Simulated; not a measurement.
The structure below was handed to an optimiser as a first guess. [Al(Me)(OiPr)]+, ligands placed rigidly round Al1: bent 120.

```xyz
16

Al     1.5905     0.3910    -1.2423
C      3.2920     0.3910    -0.2599
H      3.3455    -0.5137     0.3576
H      3.3470     1.2789     0.3815
H      4.1228     0.4003    -0.9758
O      0.2008     0.3910    -0.4399
C     -1.0695     0.2747     0.2562
C     -1.0415    -1.0053     1.0677
C     -2.1778     0.2968    -0.7775
H     -1.1350     1.1472     0.9118
H     -0.9832    -1.8689     0.4071
H     -1.9460    -1.0818     1.6659
H     -0.1829    -1.0109     1.7370
H     -2.0994     1.1868    -1.3993
H     -2.1206    -0.5856    -1.4121
H     -3.1427     0.3088    -0.2779
```
Charge +1, spin multiplicity 1.

Method: PBE/def2-TZVP, restricted.

After 17 energy evaluations the energy has fallen by 0.65 eV and the intended bonds are there, in a shape that is linear. The end point (Cs): very flat minimum (lowest mode 6i cm⁻¹; its symmetry is not resolved).

Final geometry:
Bond lengths (Å): Al1–C2 1.920, Al1–O6 1.614, C2–H3 1.099, C2–H4 1.099, C2–H5 1.099, O6–C7 1.465, C7–C8 1.516, C7–C9 1.516, C7–H10 1.101, C8–H11 1.100, C8–H12 1.099, C8–H13 1.098, C9–H14 1.098, C9–H15 1.100, C9–H16 1.099; angles (°): C2–Al1–O6 178.4, Al1–C2–H3 109.2, Al1–C2–H4 109.1, Al1–C2–H5 109.2, H3–C2–H4 109.7, H3–C2–H5 109.7, H4–C2–H5 109.7, Al1–O6–C7 174.5, O6–C7–C8 108.7, O6–C7–C9 108.7, O6–C7–H10 104.3, C8–C7–C9 114.3, C8–C7–H10 110.3, C9–C7–H10 110.3, C7–C8–H11 111.1, C7–C8–H12 109.3, C7–C8–H13 111.5, H11–C8–H12 107.8, H11–C8–H13 109.4, H12–C8–H13 107.7, C7–C9–H14 111.5, C7–C9–H15 111.1, C7–C9–H16 109.3, H14–C9–H15 109.4, H14–C9–H16 107.7, H15–C9–H16 107.8.

Bonds are judged by distance (1.2 times the sum of covalent radii, 1.32 for bridging hydrogen, 1.5 where pieces are held stiffly; atoms across a flat four-ring of two O, N, S or halogen bridges, and doubly bridged s-block atoms, are not joined).
